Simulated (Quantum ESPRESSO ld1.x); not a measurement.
Results of a calculation; reference values are marked as such.
Problem. Md XVIII, 84 electrons, occupied as [Hg] 5f4 (the NIST ground configuration). Code: ld1.x of Quantum ESPRESSO 7.5. Model: Dirac Kohn-Sham, PBEsol, spin-unpolarised, spherical densities, point nucleus; open shells fill j = l - 1/2 first. Some entries of the table are withheld. Estimate them.

orbital,occ.,eigenvalue (hartree),<r^2> (bohr^2),r(max) (bohr)
1s1/2,2,-5385.83,0.0001978,0.006742
2s1/2,2,(1),0.002869,0.04173
2p1/2,2,-1019.05,0.001933,0.02890
2p3/2,4,-792.422,0.003090,0.03910
3s1/2,2,-283.397,0.01868,0.1186
3p1/2,2,(2),0.01662,0.1092
3p3/2,4,(3),0.02264,0.1292
3d3/2,4,-190.434,0.01678,(4)
3d5/2,6,-180.258,0.01835,(5)
4s1/2,2,-85.4088,0.08489,0.2628
4p1/2,2,-78.1562,0.08374,0.2581
4p3/2,4,-63.5186,0.1092,0.2957
4d3/2,4,-52.3801,0.1058,0.2821
4d5/2,6,-49.7986,0.1135,0.2924
4f5/2,6,(6),0.1016,0.2431
4f7/2,8,(7),0.1050,0.2475
5s1/2,2,-29.3765,0.3379,0.5312
5p1/2,2,-26.3444,0.3573,0.5412
5p3/2,4,-22.3594,0.4566,0.6130
5d3/2,4,-17.9120,0.5230,0.6419
5d5/2,6,-17.2846,0.5564,0.6628
6s1/2,2,-13.2124,1.199,1.023
5f5/2,4,(8),0.7347,0.7290
5f7/2,0,(9),0.7536,0.7394

Solution. 
(1) 2s1/2 eigenvalue (hartree): -1054.00
(2) 3p1/2 eigenvalue (hartree): -267.650
(3) 3p3/2 eigenvalue (hartree): -214.145
(4) 3d3/2 r(max) (bohr): 0.09856
(5) 3d5/2 r(max) (bohr): 0.1037
(6) 4f5/2 eigenvalue (hartree): -35.1386
(7) 4f7/2 eigenvalue (hartree): -34.4142
(8) 5f5/2 eigenvalue (hartree): -12.0464
(9) 5f7/2 eigenvalue (hartree): -11.9119

Cost: the run behind this took 2 s (wall time) on one thread (processor not recorded).
